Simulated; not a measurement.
A structure relaxed at PBE0-D4/def2-SVP, charge 0, singlet:

```xyz
21

Pt    0.014   -0.015   -0.007
C    -0.324   -1.025    1.854
H    -1.026   -0.444    2.479
H     0.600   -1.159    2.439
H    -0.764   -2.026    1.712
C     1.573    0.844    0.737
N     2.514    1.369    1.188
C     3.641    2.003    1.731
H     3.481    2.218    2.798
H     3.839    2.948    1.204
H     4.524    1.354    1.632
C     0.340    1.002   -1.866
H    -0.218    1.955   -1.879
H     0.000    0.411   -2.732
H     1.402    1.243   -2.035
C    -1.554   -0.863   -0.746
N    -2.506   -1.374   -1.191
C    -3.652   -1.985   -1.721
H    -4.134   -1.320   -2.453
H    -4.370   -2.211   -0.919
H    -3.379   -2.924   -2.226
```

Question: Give its formula, name or SMILES.

Answer: trans-PtMe2(CNMe)2 (C₆H₁₂N₂Pt).

Question: Summarise the bond lengths by kind (pairs closer than 1.2 times the sum of covalent radii, bridged metal pairs left out).

Answer: 4 × C–Pt 1.93 to 2.14 Å; 4 × C–N 1.17 to 1.40 Å; 12 × C–H 1.10 Å. The metal has 4 neighbours: C 2.14 Å, C 1.93 Å, C 2.14 Å, C 1.93 Å.

In the def2 sets Pt takes a core potential; there is no spin–orbit coupling.

The PBE0-D4/def2-SVP relaxation behind this (21 atoms in its input) took 28 s on 4 threads of Arm Neoverse V2. Command: `dft run in.yaml --threads 4 --pin off --events-out ev --progress --plain --max-ram 8704MiB`. The host was shared, and the program was a development build.
